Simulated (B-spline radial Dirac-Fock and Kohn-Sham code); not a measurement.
X-ray scattering factor of Er⁵⁷⁺

System: Er⁵⁷⁺, 1s2 2s2 2p6 3s1.

These are calculated numbers from a B-spline atomic structure program; the model is configuration-average Dirac-Fock orbitals. f₀ is the Fourier transform of the spherical electron density, S the Waller-Hartree incoherent function, and s = sin θ/λ.

| s (Å⁻¹) | f₀ | S |
| --- | --- | --- |
| 0 | 11.000 | 0.000 |
| 0.08 | 10.995 | 0.008 |
| 0.09 | 10.994 | 0.010 |
| 0.11 | 10.991 | 0.014 |
| 0.13 | 10.987 | 0.020 |
| 0.15 | 10.982 | 0.027 |
| 0.17 | 10.977 | 0.034 |
| 0.2 | 10.969 | 0.047 |
| 0.24 | 10.955 | 0.068 |
| 0.28 | 10.939 | 0.092 |
| 0.32 | 10.921 | 0.119 |
| 0.38 | 10.889 | 0.166 |
| 0.44 | 10.851 | 0.221 |
| 0.52 | 10.793 | 0.304 |
| 0.61 | 10.718 | 0.410 |
| 0.71 | 10.622 | 0.542 |
| 0.83 | 10.491 | 0.716 |
| 0.97 | 10.319 | 0.935 |
| 1.13 | 10.099 | 1.200 |
| 1.33 | 9.797 | 1.541 |
| 1.55 | 9.438 | 1.916 |
| 1.82 | 8.974 | 2.369 |
| 2.13 | 8.428 | 2.874 |

f₀ starts at the number of electrons, 11. The sum of ⟨r²⟩ over the electrons is 0.1060 bohr².
